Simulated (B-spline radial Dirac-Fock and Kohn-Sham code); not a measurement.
Model: a relativistic independent-particle model: LDA orbitals of the hole state, radiative multipoles to third order, Auger rates from the Coulomb interaction with a continuum orbital, Dirac-Fock energies. Program: a radial atomic solver. Free neutral atoms.

Question: Order these holes by natural width, smallest first.
A. Mc M4 (3d3/2)
B. Pd K (1s)
C. Hs L3 (2p3/2)
D. Bk M5 (3d5/2)
E. Np L2 (2p1/2)

Answer: D (4.29 eV), B (6.10 eV), A (7.17 eV), E (8.76 eV), C (13.1 eV).

Question: Order these holes by fluorescence yield, smallest first.
A. Si L3 (2p3/2)
B. Ta L3 (2p3/2)
C. S L2 (2p1/2)
D. Ac L3 (2p3/2)
E. Lv L2 (2p1/2)

Answer: C (0.000167), A (0.000262), B (0.250), D (0.409), E (0.648).

Question: Order these holes by fluorescence yield, smallest first.
A. In M5 (3d5/2)
B. Es L3 (2p3/2)
C. Pr M5 (3d5/2)
D. Tl M4 (3d3/2)
E. Ga L2 (2p1/2)

Answer: A (0.000247), C (0.00224), E (0.0126), D (0.0290), B (0.503).

Values without a named source are computed, but for edge energies of neutral atoms, which are taken from tables.
